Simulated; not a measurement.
The numbers below are computed, except where a source is named.
All-electron atom: the chromium ion Cr10+ in [Ne] 3s1 3p3 (not the ground configuration).

Level of theory: non-relativistic Kohn-Sham, PBE, spin-polarised, spherical densities, point nucleus; open shells are filled with parallel spins first (a radial shooting solver on a logarithmic mesh with Libxc functionals).

Energy parts (hartree):
total: -1004.42010
kinetic: 1003.92852
electron-nucleus: -2251.29535
Hartree: 284.18155
exchange-correlation: -41.23481

Orbitals (lengths in bohr, moments of r in powers of bohr):
| orbital | occ. | eigenvalue (hartree) | <r^4> | <r> | <1/r> | <r^2> |
|---|---|---|---|---|---|---|
| 1s up | 1 | -223.9484 | 0.00007803 | 0.06419 | 23.52 | 0.005526 |
| 1s down | 1 | -223.8573 | 0.00007797 | 0.06417 | 23.53 | 0.005524 |
| 2s up | 1 | -33.43310 | 0.01809 | 0.2942 | 5.010 | 0.1021 |
| 2s down | 1 | -33.34078 | 0.01785 | 0.2937 | 5.013 | 0.1016 |
| 2p up | 3 | -29.86391 | 0.01367 | 0.2588 | 4.954 | 0.08223 |
| 2p down | 3 | -29.75038 | 0.01349 | 0.2586 | 4.955 | 0.08194 |
| 3s up | 1 | -10.55297 | 0.7475 | 0.7906 | 1.804 | 0.7100 |
| 3s down | 0 | -10.01307 | 0.7512 | 0.7885 | 1.816 | 0.7080 |
| 3p up | 3 | -9.47407 | 0.7996 | 0.7920 | 1.733 | 0.7214 |
| 3p down | 0 | -8.94379 | 0.8062 | 0.7893 | 1.748 | 0.7192 |

The highest occupied level is 3p up at -257.80 eV. The configuration is held as typed, so some empty levels lie below it. The electron density at the nucleus is 9301 e/bohr^3. Spin moment in Bohr magnetons: 4. Summed over all electrons, <r^2> = 3.581 bohr^2, which gives a Langevin (diamagnetic) susceptibility term of -2.84 x 10^-6 cm^3/mol. The spin density at the nucleus is 71.59 e/bohr^3 (1s -1.06, 2s 0.03, 3s 72.61), a Fermi contact field of 3.75e+03 T.

Time and hardware: the run behind this took 0.12 s on one thread (processor not recorded).
